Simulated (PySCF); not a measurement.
An unknown is described by computed data only.

Formula: C6H18BSb.

| Quantity | Value |
| --- | --- |
| UV, first state | lowest singlet excitation: 6.22 eV (199 nm, f = 0.167 summed over 2 states within 0.01 eV) [TDDFT wB97X-D/def2-SVPD] |
| NMR, other nuclei | isotropic shieldings of nuclei other than C and H, by class: 86 (1 B) ppm [GIAO KT2/pcSseg-1 (def2-TZVP on Sb)] |
| UV, strongest line | among the 10 lowest singlet transitions: S4 at 7.20 eV (172 nm, f = 0.553) [TDDFT wB97X-D/def2-SVPD] |
| Polarisability | 137.6 au [wB97X-D/def2-SVPD] |
| Rotational structure | rotational constants A, B, C: 1.642, 0.862, 0.861 GHz [PBE0-D3(BJ)/def2-SVP] |
| 13C NMR | chemical shifts (computed TMS as zero) by class: 13.2 (3 C), 1.8 (3 C) ppm [GIAO KT2/pcSseg-1 (def2-TZVP on Sb)] |
| Dipole | 3.59 D [wB97X-D/def2-SVPD] |

Gas-phase values; electronic properties from PySCF, density fitting. Levels stand in brackets. Geometry: PBE0-D3(BJ)/def2-SVP; no solvent, vibrations or thermal averaging. Atoms past krypton carry effective core potentials; spin–orbit coupling is left out. NMR classes are plain means over equivalent atoms (diastereotopic ones count apart unless rotation or inversion swaps them), as if these changed places fast.

Question: Give a SMILES that accounts for the data.

Answer: 6 carbons fall into 2 classes; from least to most shielded: carbon bonded to B and 3 H (13.2 ppm, 3 C), carbon bonded to Sb and 3 H (1.8 ppm, 3 C). The other shieldings belong to: 86 ppm, boron bonded to 3 C and Sb. By its constants the optimised geometry is a nearly prolate symmetric top. Structure: B(SbMe3)Me3 (`C[B](C)(C)<-[Sb]([CH3])([CH3])[CH3]`). The assignments are read from this structure; whether some other isomer fits the data as well wasn't checked. NMR values of atoms bound to Sb lack the spin–orbit term that these neighbours bring.

Wall-clock times with 26 atoms in the input: KT2/pcSseg-1 Sb:def2-TZVP NMR shielding, 2.4 min; TDDFT wB97X-D/def2-SVPD, 4.8 min; PBE0-D3(BJ)/def2-SVP geometry optimisation, 7.2 min. They ran on one thread of Arm Neoverse N1. This isn't a like-for-like benchmark. The hosts were shared with other jobs.
